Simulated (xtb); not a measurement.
xtb input (GFN2-xTB):

```bash
xtb mol.xyz --gfn 2 --sp --chrg 1 --uhf 1
```
mol.xyz:
```
15

C      1.71586025    -0.61535623    -0.70207511
Ge    -0.00029993     0.00086406     0.00187840
C     -1.47721732    -0.22328738    -1.27515731
N     -0.45325784    -1.01490590     1.48084657
N      0.28886294     1.76027425     0.53894295
H      1.64059450    -1.65929585    -1.00468061
H      2.01789322    -0.02082513    -1.56521559
H      2.48390979    -0.52756061     0.06620419
H     -2.40611395     0.16641151    -0.85657925
H     -1.61686378    -1.27855819    -1.51174193
H     -1.26393474     0.31699392    -2.19780674
H      0.06579089    -0.78559645     2.31849731
H     -1.43962915    -1.02032877     1.70310355
H      0.78318323     2.33549539    -0.13121742
H     -0.53632538     2.25989765     0.84419588
```

Output:

```
           -------------------------------------------------
          |                Calculation Setup                |
           -------------------------------------------------

           -------------------------------------------------
          |                 G F N 2 - x T B                 |
           -------------------------------------------------

        Reference                      10.1021/acs.jctc.8b01176
      * Hamiltonian:
        H0-scaling (s, p, d)           1.850000    2.230000    2.230000
        zeta-weighting                 0.500000
      * Dispersion:
        s8                             2.700000
        a1                             0.520000
        a2                             5.000000
        s9                             5.000000
      * Repulsion:
        kExp                           1.500000    1.000000
        rExp                           1.000000
      * Coulomb:
        alpha                          2.000000
        third order                    shell-resolved
        anisotropic                    true
        a3                             3.000000
        a5                             4.000000
        cn-shift                       1.200000
        cn-exp                         4.000000
        max-rad                        5.000000

          ...................................................
          :                      SETUP                      :
          :.................................................:
          :  # basis functions                  36          :
          :  # atomic orbitals                  35          :
          :  # shells                           21          :
          :  # electrons                        31          :
          :  max. iterations                   250          :
          :  Hamiltonian                  GFN2-xTB          :
          :  restarted?                      false          :
          :  GBSA solvation                  false          :
          :  PC potential                    false          :
          :  electronic temp.          300.0000000     K    :
          :  accuracy                    1.0000000          :
          :  -> integral cutoff          0.2500000E+02      :
          :  -> integral neglect         0.1000000E-07      :
          :  -> SCF convergence          0.1000000E-05 Eh   :
          :  -> wf. convergence          0.1000000E-03 e    :
          :  Broyden damping             0.4000000          :
          :  net charge                          1          :
          :  unpaired electrons                  1          :
          ...................................................

 iter      E             dE          RMSdq      gap      omega  full diag
   1    -15.5522604 -0.155523E+02  0.678E+00    6.23       0.0  T
   2    -14.6896808  0.862580E+00  0.770E+00    9.61       1.0  T
   3    -16.8160344 -0.212635E+01  0.265E+00    7.49       1.0  T
   4    -16.7529851  0.630493E-01  0.310E+00    7.34       1.0  T
   5    -16.8324938 -0.795087E-01  0.211E+00    7.58       1.0  T
   6    -16.8163172  0.161766E-01  0.175E+00    7.56       1.0  T
   7    -16.8430652 -0.267480E-01  0.984E-01    7.54       1.0  T
   8    -16.8537886 -0.107234E-01  0.581E-01    7.56       1.0  T
   9    -16.8566726 -0.288404E-02  0.359E-01    7.56       1.0  T
  10    -16.8569988 -0.326180E-03  0.292E-01    7.56       1.0  T
  11    -16.8579637 -0.964955E-03  0.525E-02    7.56       1.0  T
  12    -16.8579962 -0.324810E-04  0.261E-02    7.56       1.0  T
  13    -16.8580027 -0.646789E-05  0.469E-03    7.56       5.5  T
  14    -16.8580029 -0.176564E-06  0.274E-03    7.56       9.4  T
  15    -16.8580029 -0.751080E-07  0.610E-04    7.56      42.3  T
  16    -16.8580029  0.817213E-09  0.366E-04    7.56      70.6  T

   *** convergence criteria satisfied after 16 iterations ***

         #    Occupation            Energy/Eh            Energy/eV
      -------------------------------------------------------------
         1        2.0000           -0.8525939             -23.2003
       ...           ...                  ...                  ...
        10        2.0000           -0.6542966             -17.8043
        11        2.0000           -0.6465342             -17.5931
        12        2.0000           -0.6386312             -17.3780
        13        2.0000           -0.6308091             -17.1652
        14        2.0000           -0.6054157             -16.4742
        15        1.9804           -0.5947122             -16.1829
        16        1.0196           -0.5872763             -15.9806 (HOMO)
        17                         -0.3094560              -8.4207 (LUMO)
        18                         -0.2238167              -6.0904
        19                         -0.2112074              -5.7472
        20                         -0.1797725              -4.8919
        21                         -0.0854269              -2.3246
       ...                                ...                  ...
        35                          0.8608814              23.4258
      -------------------------------------------------------------
                  HL-Gap            0.2778203 Eh            7.5599 eV
             Fermi-level           -0.5196802 Eh          -14.1412 eV

 SCC (total)                   0 d,  0 h,  0 min,  0.006 sec
 SCC setup                      ...        0 min,  0.000 sec (  1.047%)
 Dispersion                     ...        0 min,  0.000 sec (  0.778%)
 classical contributions        ...        0 min,  0.000 sec (  0.363%)
 integral evaluation            ...        0 min,  0.001 sec ( 13.144%)
 iterations                     ...        0 min,  0.003 sec ( 55.017%)
 molecular gradient             ...        0 min,  0.002 sec ( 28.497%)
 printout                       ...        0 min,  0.000 sec (  1.062%)

         :::::::::::::::::::::::::::::::::::::::::::::::::::::
         ::                     SUMMARY                     ::
         :::::::::::::::::::::::::::::::::::::::::::::::::::::
         :: total energy             -16.657448175265 Eh    ::
         :: gradient norm              0.046727292690 Eh/a0 ::
         :: HOMO-LUMO gap              7.559875201728 eV    ::
         ::.................................................::
         :: SCC energy               -16.857959956855 Eh    ::
         :: -> isotropic ES            0.083659652831 Eh    ::
         :: -> anisotropic ES         -0.008437969835 Eh    ::
         :: -> anisotropic XC          0.011488264553 Eh    ::
         :: -> dispersion             -0.007319183857 Eh    ::
         :: repulsion energy           0.200511781590 Eh    ::
         :: add. restraining           0.000000000000 Eh    ::
         :: total charge               1.000000000000 e     ::
         :::::::::::::::::::::::::::::::::::::::::::::::::::::

           -------------------------------------------------
          |                Property Printout                |
           -------------------------------------------------

    * Orbital Energies and Occupations

         #    Occupation            Energy/Eh            Energy/eV
      -------------------------------------------------------------
         1        2.0000           -0.8525939             -23.2003
       ...           ...                  ...                  ...
         4        2.0000           -0.7608649             -20.7042
         5        2.0000           -0.7403756             -20.1466
         6        2.0000           -0.6973243             -18.9752
         7        2.0000           -0.6925916             -18.8464
         8        2.0000           -0.6704212             -18.2431
         9        2.0000           -0.6612105             -17.9925
        10        2.0000           -0.6542966             -17.8043
        11        2.0000           -0.6465342             -17.5931
        12        2.0000           -0.6386312             -17.3780
        13        2.0000           -0.6308091             -17.1652
        14        2.0000           -0.6054157             -16.4742
        15        1.9804           -0.5947122             -16.1829
        16        1.0196           -0.5872763             -15.9806 (HOMO)
        17                         -0.3094560              -8.4207 (LUMO)
        18                         -0.2238167              -6.0904
        19                         -0.2112074              -5.7472
        20                         -0.1797725              -4.8919
        21                         -0.0854269              -2.3246
        22                         -0.0655782              -1.7845
        23                         -0.0282886              -0.7698
        24                         -0.0210795              -0.5736
        25                         -0.0035432              -0.0964
        26                          0.0014454               0.0393
        27                          0.0015692               0.0427
       ...                                ...                  ...
        35                          0.8608814              23.4258
      -------------------------------------------------------------
                  HL-Gap            0.2778203 Eh            7.5599 eV
             Fermi-level           -0.5196802 Eh          -14.1412 eV

     #   Z          covCN         q      C6AA      α(0)
     1   6 C        3.663    -0.144    23.572     6.965
     2  32 Ge       3.440     0.269   170.834    23.701
     3   6 C        3.661    -0.128    23.261     6.920
     4   7 N        2.551    -0.290    27.503     7.789
     5   7 N        2.550    -0.291    27.529     7.792
     6   1 H        0.925     0.113     1.675     2.024
     7   1 H        0.925     0.108     1.717     2.049
     8   1 H        0.925     0.121     1.603     1.980
     9   1 H        0.924     0.114     1.667     2.019
    10   1 H        0.925     0.126     1.569     1.959
    11   1 H        0.925     0.114     1.664     2.017
    12   1 H        0.861     0.224     0.993     1.561
    13   1 H        0.861     0.222     1.000     1.567
    14   1 H        0.861     0.224     0.990     1.559
    15   1 H        0.861     0.219     1.016     1.579

 Mol. C6AA /au·bohr⁶  :       1999.963968
 Mol. C8AA /au·bohr⁸  :      70707.224017
 Mol. α(0) /au        :         71.478091

Wiberg/Mayer (AO) data.
largest (>0.10) Wiberg bond orders for each atom

 ---------------------------------------------------------------------------
     #   Z sym  total        # sym  WBO       # sym  WBO       # sym  WBO
 ---------------------------------------------------------------------------
     1   6 C    3.960 --     6 H    0.950     7 H    0.946     8 H    0.932
                             2 Ge   0.826     4 N    0.124     5 N    0.119
     2  32 Ge   3.944 --     5 N    1.066     4 N    1.052     1 C    0.826
                             3 C    0.738
     3   6 C    3.908 --    11 H    0.952     9 H    0.947    10 H    0.942
                             2 Ge   0.738     5 N    0.136     4 N    0.131
     4   7 N    3.344 --     2 Ge   1.052    12 H    0.924    13 H    0.921
                             5 N    0.162     3 C    0.131     1 C    0.124
     5   7 N    3.356 --     2 Ge   1.066    15 H    0.924    14 H    0.922
                             4 N    0.162     3 C    0.136     1 C    0.119
     6   1 H    0.987 --     1 C    0.950
     7   1 H    0.988 --     1 C    0.946
     8   1 H    0.985 --     1 C    0.932
     9   1 H    0.987 --     3 C    0.947
    10   1 H    0.984 --     3 C    0.942
    11   1 H    0.987 --     3 C    0.952
    12   1 H    0.950 --     4 N    0.924
    13   1 H    0.950 --     4 N    0.921
    14   1 H    0.950 --     5 N    0.922
    15   1 H    0.952 --     5 N    0.924
 ---------------------------------------------------------------------------
Note: The following floating-point exceptions are signalling: IEEE_UNDERFLOW_FLAG IEEE_DENORMAL
normal termination of xtb

Topologies differ in total number of bonds
Writing topology from bond orders to xtbtopo.mol

molecular dipole:
                 x           y           z       tot (Debye)
 q only:       -0.328       0.295      -0.153
   full:       -0.566       0.551      -0.160       2.049
molecular quadrupole (traceless):
                xx          xy          yy          xz          yz          zz
 q only:        1.339      -0.072      -1.456      -1.066      -0.264       0.117
  q+dip:        1.420      -0.267      -1.798      -1.990      -0.544       0.379
   full:        1.602      -0.501      -2.180      -1.921      -0.555       0.578

           -------------------------------------------------
          | TOTAL ENERGY              -16.657448175265 Eh   |
          | GRADIENT NORM               0.046727292690 Eh/α |
          | HOMO-LUMO GAP               7.559875201728 eV   |
           -------------------------------------------------

------------------------------------------------------------------------
------------------------------------------------------------------------
 total:
 SCF:
```
